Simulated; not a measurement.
Results of a calculation; reference values are marked as such.
La8+, configuration [Kr] 4d(3/2: 3, 5/2: 6) 5s2 5p(1/2: 2, 3/2: 0) (not the ground configuration).

Level of theory: Dirac Kohn-Sham, BLYP, spin-unpolarised, spherical densities, finite nucleus; Fermi nuclear charge, rms radius 4.855 fm (a radial shooting solver on a logarithmic mesh with Libxc functionals).

Energy parts (Ry):
total: -16957.9477
kinetic: 18150.6091
electron-nucleus: -40842.3796
Hartree: 6135.0067
exchange-correlation: -401.1839

Orbitals (lengths in bohr, moments of r in powers of bohr; r(max) is where P^2 peaks):
orbital  occ.  eigenvalue (Ry)   r(max)  small-component weight
1s1/2       2        -2854.782  0.01607                4.44e-02
2s1/2       2        -461.6922  0.09109                9.62e-03
2p1/2       2        -435.9921  0.06949                9.66e-03
2p3/2       4        -405.6108  0.07465                9.09e-03
3s1/2       2        -105.5034   0.2605                2.93e-03
3p1/2       2        -94.66366   0.2471                2.87e-03
3p3/2       4        -88.73491   0.2584                2.72e-03
3d3/2       4        -69.74115   0.2080                2.60e-03
3d5/2       6        -68.47129   0.2112                2.55e-03
4s1/2       2        -27.83064   0.6061                9.14e-04
4p1/2       2        -23.81286   0.6158                8.52e-04
4p3/2       4        -22.51674   0.6393                8.04e-04
4d3/2       3        -15.89362   0.6596                6.72e-04
4d5/2       6        -15.66211   0.6672                6.60e-04
5s1/2       2         -9.85365    1.325                2.66e-04
5p1/2       2         -8.54538    1.409                2.36e-04
5p3/2       0         -8.26080    1.456                2.26e-04

The highest occupied level is 5p1/2 at -116.27 eV. Summed over all electrons, <r^2> = 20.92 bohr^2, which gives a Langevin (diamagnetic) susceptibility term of -16.6 x 10^-6 cm^3/mol.

The run behind this took 0.18 s of wall time on one thread (processor not recorded).
